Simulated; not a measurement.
Task: Og I, 118 electrons, occupied as [Rn] 5f14 6d10 7s2 7p6 (a chosen configuration; the ground configuration is not known). All-electron calculation, Dirac Kohn-Sham, OLYP, spin-unpolarised, spherical densities, point nucleus. Program: a radial shooting solver on a logarithmic mesh with Libxc functionals. Some entries of the table are withheld. Estimate them.

orbital,occ.,eigenvalue (eV),r(max) (bohr),<r^2> (bohr^2)
1s1/2,2,-224840.8,0.004350,0.0001120
2s1/2,2,-47058.33,0.03058,0.001580
2p1/2,2,-45562.95,0.01908,0.0009982
2p3/2,4,-30607.87,0.03247,0.002155
3s1/2,2,-12763.89,0.08947,0.01069
3p1/2,2,-12125.43,0.08116,0.009312
3p3/2,4,-8466.747,0.1069,0.01536
3d3/2,4,(1),0.08036,0.01116
3d5/2,6,(2),0.08635,0.01265
4s1/2,2,-3757.769,0.1991,0.04821
4p1/2,2,-3459.323,0.1940,0.04675
4p3/2,4,-2397.079,0.2405,0.07068
4d3/2,4,-1987.589,0.2265,0.06639
4d5/2,6,-1829.779,0.2378,0.07288
4f5/2,6,-1294.484,0.1927,0.06120
4f7/2,8,-1247.212,0.1975,0.06400
5s1/2,2,-1040.428,0.3945,0.1831
5p1/2,2,-907.1979,0.3977,0.1893
5p3/2,4,-590.3889,0.4832,0.2804
5d3/2,4,(3),0.4948,(4)
5d5/2,6,(5),0.5172,(6)
6s1/2,2,-223.4051,0.7635,0.7090
6p1/2,2,-172.4916,0.7958,0.7917
5f5/2,6,-157.4893,0.5414,0.4230
5f7/2,8,-147.6741,0.5529,0.4428
6p3/2,4,-96.6099,0.9829,1.242
6d3/2,4,-39.1935,1.117,(7)
6d5/2,6,-32.2095,1.179,(8)
7s1/2,2,-27.8204,1.608,(9)
7p1/2,2,-14.6835,1.800,4.849
7p3/2,4,-5.2207,2.445,10.21

Result: 
(1) 3d3/2 eigenvalue (eV): -7635.893
(2) 3d5/2 eigenvalue (eV): -7066.459
(3) 5d3/2 eigenvalue (eV): -412.9050
(4) 5d3/2 <r^2> (bohr^2): 0.3085
(5) 5d5/2 eigenvalue (eV): -370.7299
(6) 5d5/2 <r^2> (bohr^2): 0.3381
(7) 6d3/2 <r^2> (bohr^2): 1.798
(8) 6d5/2 <r^2> (bohr^2): 2.041
(9) 7s1/2 <r^2> (bohr^2): 3.549

The calculation behind this needed 0.26 s (wall time) on one thread (processor not recorded).
